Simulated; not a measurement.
A structure relaxed at PBE-D4/def2-SVP, charge -1, sextet:

| atom | x (Å) | y (Å) | z (Å) |
| --- | --- | --- | --- |
| C1 | 3.6240 | 2.0412 | -1.2483 |
| C2 | 2.4811 | 1.1443 | -1.2030 |
| C3 | -1.5523 | -0.0743 | 3.4291 |
| C4 | -2.8780 | 0.4067 | 3.0906 |
| C5 | 0.0270 | -0.8700 | -3.4399 |
| C6 | -0.4356 | -1.1869 | -2.0991 |
| Cl7 | -0.6297 | 1.3245 | 0.5676 |
| Cl8 | 1.8746 | -1.8130 | 0.7469 |
| Cl9 | -2.0833 | -2.1944 | 0.9330 |
| Mn10 | -0.1726 | -0.8926 | 1.2402 |
| N11 | 4.5442 | 2.7677 | -1.2835 |
| N12 | -0.4650 | -0.4876 | 3.5989 |
| N13 | 0.4159 | -0.6001 | -4.5136 |
| H14 | 1.6063 | 1.6208 | -0.7090 |
| H15 | 2.7030 | 0.2250 | -0.6172 |
| H16 | 2.1852 | 0.8446 | -2.2291 |
| H17 | -3.3579 | -0.4002 | 2.4935 |
| H18 | -2.7494 | 1.2873 | 2.4269 |
| H19 | -3.4727 | 0.6591 | 3.9897 |
| H20 | 0.3782 | -1.6613 | -1.5068 |
| H21 | -1.3014 | -1.8776 | -2.1077 |
| H22 | -0.7414 | -0.2631 | -1.5593 |

Problem. Give its formula.

Solution. C6H9Cl3MnN3⁻.

Problem. Summarise the bond lengths by kind (pairs closer than 1.2 times the sum of covalent radii, bridged metal pairs left out).

Solution. 3 × C–N 1.17 to 1.18 Å; 3 × Cl–Mn 2.30 to 2.36 Å; 3 × C–C 1.45 Å; 1 × Mn–N 2.41 Å; 9 × C–H 1.11 Å. The metal has 5 neighbours: C 2.71 Å, Cl 2.36 Å, Cl 2.30 Å, Cl 2.33 Å, N 2.41 Å.

In the sextet geometry the species has come apart into loosely held pieces. Another isomer (sextet) lies 0.04 eV lower at PBE0-D4/def2-TZVP; other spin states weren't run for this one.

The PBE-D4/def2-SVP relaxation behind this (22 atoms in its input) took 1.8 min of wall time on one NVIDIA H100 GPU, with 2 threads of AMD EPYC 7R13. Launch command: `dft run in.yaml --threads 2 --pin off --events-out ev --progress --plain --max-ram 22528MiB --backend cuda --devices 0, --max-vram 18GiB`. The host and GPU were shared, so the time is rough. The program was a development build.
